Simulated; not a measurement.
The numbers below are computed, except where a source is named.
Initial-state core-level shifts of neutral mendelevium when its valence configuration changes from [Rn] 5f13 7s2. Level of theory: Dirac Kohn-Sham, BLYP, spin-unpolarised, spherical densities, finite nucleus; open shells are shared between the two j in proportion to 2j + 1; Fermi nuclear charge, rms radius 5.89 fm (estimated from 0.836 A^(1/3) + 0.57 fm) (a radial shooting solver on a logarithmic mesh with Libxc functionals). Shifts are changes of the shell-averaged eigenvalues in eV (positive: less bound); the change of the density at the nucleus, which sets a Mossbauer isomer shift, is in e/bohr^3, on a base of 1.329e+07.

| valence | 2p | 3d | 4p | 5d | density at nucleus |
|---|---|---|---|---|---|
| 5f13 7s1.5 7p0.5 | -0.989 | -0.982 | -0.984 | -0.990 | -109 |
| 5f13 7s1 7p1 | -1.888 | -1.874 | -1.877 | -1.890 | -235 |
| 5f13 7p2 | -3.529 | -3.501 | -3.507 | -3.533 | -535 |
| 5f12 6d1 7s2 | -5.894 | -6.204 | -6.181 | -5.823 | +303 |
| 5f13 6d2 | -0.468 | -0.462 | -0.465 | -0.418 | -547 |
| 5f12 7s2 7p1 | -8.443 | -8.738 | -8.712 | -8.390 | +414 |
| 5f11 7s2 7p2 | -17.511 | -18.176 | -18.084 | -17.246 | +882 |
| 5f9 6d2 7s2 7p2 | -30.482 | -32.125 | -31.810 | -29.391 | +1589 |

Timing: 9 timed runs behind this needed 0.28 to 0.3 s of wall time each (median 0.28 s), on one thread (processor not recorded).
